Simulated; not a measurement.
# Mg phthalocyanine (charge 0, multiplicity 1)

Calculation: PBE0-D3(BJ)/def2-SVP // PBE-D3(BJ)/def2-SVP.

* **HOMO**: -5.35 eV
* **dipole moment**: 0.00 D
* **LUMO**: -3.02 eV
* **HOMO–LUMO gap**: 2.33 eV
* **charge on the central atom (Mulliken)**: 1.08 e
* **total energy**: -1864.2015 Ha
* **cost**: roughly 4 core-minutes

Bonded distances (Å): Mg1–N2 2.019, Mg1–N16 2.019, Mg1–N30 2.019, Mg1–N44 2.019, N2–C4 1.380, N2–C5 1.380, N3–C4 1.337, N3–C19 1.337, C4–C6 1.468, C5–C7 1.468, C5–N45 1.337, C6–C7 1.422, C6–C8 1.402, C7–C9 1.402, C8–C10 1.403, C8–H12 1.100, C9–C11 1.403, C9–H13 1.100, C10–C11 1.415, C10–H14 1.101, C11–H15 1.101, N16–C18 1.380, N16–C19 1.380, N17–C18 1.337, N17–C33 1.337, C18–C20 1.468, C19–C21 1.468, C20–C21 1.422, C20–C22 1.402, C21–C23 1.402, C22–C24 1.403, C22–H26 1.100, C23–C25 1.403, C23–H27 1.100, C24–C25 1.415, C24–H28 1.101, C25–H29 1.101, N30–C32 1.380, N30–C33 1.380, N31–C32 1.337, N31–C47 1.337, C32–C34 1.468, C33–C35 1.468, C34–C35 1.422, C34–C36 1.402, C35–C37 1.402, C36–C38 1.403, C36–H40 1.100, C37–C39 1.403, C37–H41 1.100, C38–C39 1.415, C38–H42 1.101, C39–H43 1.101, N44–C46 1.380, N44–C47 1.380, N45–C46 1.337, C46–C48 1.468, C47–C49 1.468, C48–C49 1.422, C48–C50 1.402, C49–C51 1.402, C50–C52 1.403, C50–H54 1.100, C51–C53 1.403, C51–H55 1.100, C52–C53 1.415, C52–H56 1.101, C53–H57 1.101. Bond angles (°): N2–Mg1–N16 90.0, N2–Mg1–N30 180.0, N2–Mg1–N44 90.0, N16–Mg1–N30 90.0, N16–Mg1–N44 180.0, N30–Mg1–N44 90.0, Mg1–N2–C4 125.0, Mg1–N2–C5 125.0, C4–N2–C5 110.0, C4–N3–C19 125.3, N2–C4–N3 127.4, N2–C4–C6 108.4, N3–C4–C6 124.3, N2–C5–C7 108.4, N2–C5–N45 127.4, C7–C5–N45 124.3, C4–C6–C7 106.6, C4–C6–C8 132.4, C7–C6–C8 121.0, C5–C7–C6 106.6, C5–C7–C9 132.4, C6–C7–C9 121.0, C6–C8–C10 117.8, C6–C8–H12 120.3, C10–C8–H12 121.9, C7–C9–C11 117.8, C7–C9–H13 120.3, C11–C9–H13 121.9, C8–C10–C11 121.2, C8–C10–H14 119.6, C11–C10–H14 119.2, C9–C11–C10 121.2, C9–C11–H15 119.6, C10–C11–H15 119.2, Mg1–N16–C18 125.0, Mg1–N16–C19 125.0, C18–N16–C19 110.0, C18–N17–C33 125.3, N16–C18–N17 127.4, N16–C18–C20 108.4, N17–C18–C20 124.3, N3–C19–N16 127.4, N3–C19–C21 124.3, N16–C19–C21 108.4, C18–C20–C21 106.6, C18–C20–C22 132.4, C21–C20–C22 121.0, C19–C21–C20 106.6, C19–C21–C23 132.4, C20–C21–C23 121.0, C20–C22–C24 117.8, C20–C22–H26 120.3, C24–C22–H26 121.9, C21–C23–C25 117.8, C21–C23–H27 120.3, C25–C23–H27 121.9, C22–C24–C25 121.2, C22–C24–H28 119.6, C25–C24–H28 119.2, C23–C25–C24 121.2, C23–C25–H29 119.6, C24–C25–H29 119.2, Mg1–N30–C32 125.0, Mg1–N30–C33 125.0, C32–N30–C33 110.0, C32–N31–C47 125.3, N30–C32–N31 127.4, N30–C32–C34 108.4, N31–C32–C34 124.3, N17–C33–N30 127.4, N17–C33–C35 124.3, N30–C33–C35 108.4, C32–C34–C35 106.6, C32–C34–C36 132.4, C35–C34–C36 121.0, C33–C35–C34 106.6, C33–C35–C37 132.4, C34–C35–C37 121.0, C34–C36–C38 117.8, C34–C36–H40 120.3, C38–C36–H40 121.9, C35–C37–C39 117.8, C35–C37–H41 120.3, C39–C37–H41 121.9, C36–C38–C39 121.2, C36–C38–H42 119.6, C39–C38–H42 119.2, C37–C39–C38 121.2, C37–C39–H43 119.6, C38–C39–H43 119.2, Mg1–N44–C46 125.0, Mg1–N44–C47 125.0, C46–N44–C47 110.0, C5–N45–C46 125.3, N44–C46–N45 127.4, N44–C46–C48 108.4, N45–C46–C48 124.3, N31–C47–N44 127.4, N31–C47–C49 124.3, N44–C47–C49 108.4, C46–C48–C49 106.6, C46–C48–C50 132.4, C49–C48–C50 121.0, C47–C49–C48 106.6, C47–C49–C51 132.4, C48–C49–C51 121.0, C48–C50–C52 117.8, C48–C50–H54 120.3, C52–C50–H54 121.9, C49–C51–C53 117.8, C49–C51–H55 120.3, C53–C51–H55 121.9, C50–C52–C53 121.2, C50–C52–H56 119.6, C53–C52–H56 119.2, C51–C53–C52 121.2, C51–C53–H57 119.6, C52–C53–H57 119.2.
Charge 0, spin multiplicity 1.
